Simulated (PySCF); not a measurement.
# Correlation energy of B⁺ (boron, charge +1)

[He] 2s1 2p1, high-spin 3P determinant (an excited configuration). All numbers are calculated (PySCF 2.14, scalar relativity by spin-free X2C-1e, in aug-cc-pCVTZ-DK (7s6p4d2f, 59 functions)). Frozen: nothing; 4 electrons correlated.

```csv
level,correlation energy (mhartree)
CCSD,-50.36
(T),-0.04
CCSD(T),-50.40
```

Diagnostics: T1 = 0.0018, D1 = 0.0046, largest double amplitude 0.028.

Cost of the coupled-cluster step: about 1.4 core-seconds, for 4 correlated electrons.
